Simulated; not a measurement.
**A relaxation, step by step**

CH5ClO2Si, singlet, PBE0-D4/def2-TZVP. Settings:

```yaml
hamiltonian: {xc: pbe0, dispersion: d4}
relax: {f_tol: 0.005, max_steps: 200}
```

Start, a step off a saddle point along its unstable mode:

```tsv
atom	x (Å)	y (Å)	z (Å)
Si1	-0.4992	1.5097	0.1931
O2	0.5476	-0.0796	0.4705
C3	0.3472	-1.3840	-0.1307
O4	0.7342	2.1887	-0.3405
H5	1.1465	0.3232	0.0980
H6	-1.1318	1.7256	1.5118
Cl7	-2.0190	0.8131	-1.0207
H8	0.2455	-1.2818	-1.2042
H9	-0.5686	-1.8087	0.2832
H10	1.1978	-2.0062	0.1397
```

| step | energy less the last (meV) | largest force component (eV/Å) |
| --- | --- | --- |
| 1 | 1082.6 | 10.831 |
| 2 | 43.2 | 1.139 |
| 3 | 13.5 | 0.248 |
| 4 | 8.5 | 0.209 |
| 5 | 6.1 | 0.167 |
| 6 | 3.5 | 0.127 |
| 7 | 1.4 | 0.105 |
| 8 | 0.6 | 0.103 |
| 9 | 0.2 | 0.073 |
| 10 | 0.1 | 0.035 |
| 11 | 0.1 | 0.018 |
| 12 | 0.0 | 0.006 |
| 13 | 0.0 | 0.003 |

Step 10, positions (Å) and forces (eV/Å):

```
atom       x       y       z      Fx      Fy      Fz
 Si1  -0.487   1.503   0.198   0.010  -0.008   0.002
  O2   0.578  -0.051   0.354  -0.020  -0.035  -0.011
  C3   0.300  -1.391  -0.100  -0.001   0.035   0.007
  O4   0.625   2.448  -0.249  -0.007  -0.005   0.001
  H5   1.384   0.331  -0.039   0.016   0.008  -0.002
  H6  -1.138   1.491   1.523  -0.002   0.004  -0.001
 Cl7  -1.932   0.805  -1.100  -0.004   0.004  -0.002
  H8   0.191  -1.407  -1.184   0.000  -0.003   0.010
  H9  -0.633  -1.690   0.370   0.008   0.000  -0.003
 H10   1.111  -2.038   0.228  -0.001  -0.002  -0.001
```

Step 11, positions (Å) and forces (eV/Å):

```csv
atom,x,y,z,Fx,Fy,Fz
Si1,-0.486,1.501,0.198,-0.009,0.013,-0.001
O2,0.579,-0.053,0.355,-0.007,0.018,-0.004
C3,0.301,-1.391,-0.100,0.001,-0.011,0.001
O4,0.626,2.445,-0.249,0.009,-0.002,0.000
H5,1.384,0.331,-0.038,0.003,0.004,0.005
H6,-1.142,1.494,1.520,0.006,-0.006,0.008
Cl7,-1.933,0.811,-1.102,0.003,-0.010,-0.004
H8,0.187,-1.406,-1.183,-0.001,-0.001,-0.008
H9,-0.629,-1.693,0.374,-0.006,-0.004,0.004
H10,1.114,-2.038,0.223,0.000,-0.001,-0.001
```

Step 12, positions (Å) and forces (eV/Å):

```
atom       x       y       z      Fx      Fy      Fz
 Si1  -0.487   1.502   0.198   0.001  -0.003  -0.002
  O2   0.578  -0.052   0.353   0.003   0.006  -0.005
  C3   0.300  -1.391  -0.100   0.001  -0.003   0.002
  O4   0.626   2.447  -0.248   0.003   0.003   0.001
  H5   1.385   0.331  -0.038  -0.005   0.000   0.005
  H6  -1.140   1.491   1.522  -0.001   0.000  -0.001
 Cl7  -1.931   0.809  -1.104  -0.001   0.000   0.002
  H8   0.186  -1.408  -1.183   0.000   0.000  -0.003
  H9  -0.630  -1.692   0.374  -0.002  -0.001   0.002
 H10   1.114  -2.037   0.225   0.001  -0.001  -0.001
```

Last step (13):

| atom | x (Å) | y (Å) | z (Å) |
| --- | --- | --- | --- |
| Si1 | -0.4865 | 1.5026 | 0.1978 |
| O2 | 0.5779 | -0.0517 | 0.3530 |
| C3 | 0.2997 | -1.3910 | -0.0997 |
| O4 | 0.6260 | 2.4471 | -0.2470 |
| H5 | 1.3848 | 0.3315 | -0.0382 |
| H6 | -1.1402 | 1.4905 | 1.5214 |
| Cl7 | -1.9309 | 0.8089 | -1.1039 |
| H8 | 0.1849 | -1.4084 | -1.1825 |
| H9 | -0.6297 | -1.6925 | 0.3753 |
| H10 | 1.1140 | -2.0371 | 0.2242 |

The run took about 100 s on 4 CPU threads of an AMD EPYC (shared host).
